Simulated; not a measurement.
Hf2+, configuration [Xe] 4f14 5d2 (the NIST ground configuration).

All-electron calculation, scalar-relativistic Kohn-Sham, TASK exchange with Perdew-Wang LDA correlation, spin-polarised, spherical densities, finite nucleus; open shells are filled with parallel spins first (spin-orbit coupling, left out, can overturn this in heavy ions); meta-GGA in the generalised Kohn-Sham scheme; Fermi nuclear charge, rms radius 5.347 fm. Program: a radial shooting solver on a logarithmic mesh with Libxc functionals.

Energy parts (Ry):
part                       energy
total                 -30149.8421
kinetic                33022.2575
electron-nucleus      -74306.9116
Hartree                11745.4032
exchange-correlation    -610.5912

Orbitals (lengths in bohr, moments of r in powers of bohr; <r^-3> diverges for s and p1/2; r(90%) holds 90 % of the orbital's charge):
| orbital | occ. | eigenvalue (Ry) | <r^-3> | <r^4> | <r^2> | r(90%) |
|---|---|---|---|---|---|---|
| 1s up | 1 | -4804.871 | - | 6.644e-07 | 0.0004958 | 0.0345 |
| 1s down | 1 | -4804.873 | - | 6.644e-07 | 0.0004958 | 0.0345 |
| 2s up | 1 | -825.0021 | - | 0.0001011 | 0.007653 | 0.125 |
| 2s down | 1 | -824.9940 | - | 0.0001011 | 0.007653 | 0.125 |
| 2p up | 3 | -724.5712 | 17770 | 0.00007846 | 0.006293 | 0.117 |
| 2p down | 3 | -724.5652 | 17770 | 0.00007846 | 0.006293 | 0.117 |
| 3s up | 1 | -189.5812 | - | 0.003749 | 0.04985 | 0.306 |
| 3s down | 1 | -189.5823 | - | 0.003749 | 0.04985 | 0.306 |
| 3p up | 3 | -159.4715 | 3936 | 0.004006 | 0.05048 | 0.312 |
| 3p down | 3 | -159.4724 | 3936 | 0.004006 | 0.05048 | 0.312 |
| 3d up | 5 | -123.6873 | 509.8 | 0.003111 | 0.04194 | 0.294 |
| 3d down | 5 | -123.6846 | 509.8 | 0.003111 | 0.04194 | 0.294 |
| 4s up | 1 | -39.47849 | - | 0.09022 | 0.2488 | 0.674 |
| 4s down | 1 | -39.47850 | - | 0.09025 | 0.2489 | 0.675 |
| 4p up | 3 | -29.54414 | 902.8 | 0.1202 | 0.2831 | 0.726 |
| 4p down | 3 | -29.54479 | 902.6 | 0.1202 | 0.2831 | 0.726 |
| 4d up | 5 | -16.62315 | 99.32 | 0.1824 | 0.3339 | 0.806 |
| 4d down | 5 | -16.62269 | 99.32 | 0.1821 | 0.3338 | 0.806 |
| 4f up | 7 | -2.33394 | 15.54 | 0.9704 | 0.5956 | 1.15 |
| 4f down | 7 | -2.31561 | 15.72 | 0.8585 | 0.5732 | 1.13 |
| 5s up | 1 | -6.29939 | - | 3.277 | 1.478 | 1.66 |
| 5s down | 1 | -6.24437 | - | 3.132 | 1.452 | 1.64 |
| 5p up | 3 | -3.91122 | 120.5 | 6.589 | 2.057 | 1.98 |
| 5p down | 3 | -3.80252 | 126.2 | 5.985 | 1.973 | 1.93 |
| 5d up | 2 | -1.22728 | 6.268 | 41.10 | 4.783 | 3.12 |

The highest occupied level is 5d up at -16.698 eV. Spin moment in Bohr magnetons: 2. The electron density at the nucleus is 1.287e+06 e/bohr^3 (large components only). The spin density at the nucleus is -11.97 e/bohr^3 (1s 0.41, 2s -0.72, 3s 0.52, 4s 0.75, 5s -12.92). Summed over all electrons, <r^2> = 39.18 bohr^2, which gives a Langevin (diamagnetic) susceptibility term of -31 x 10^-6 cm^3/mol.

Empty levels of this run are not shown, since the potential may be unsettled where no density lies.

Timing: the run behind this took 0.37 s of wall time on one thread (processor not recorded).
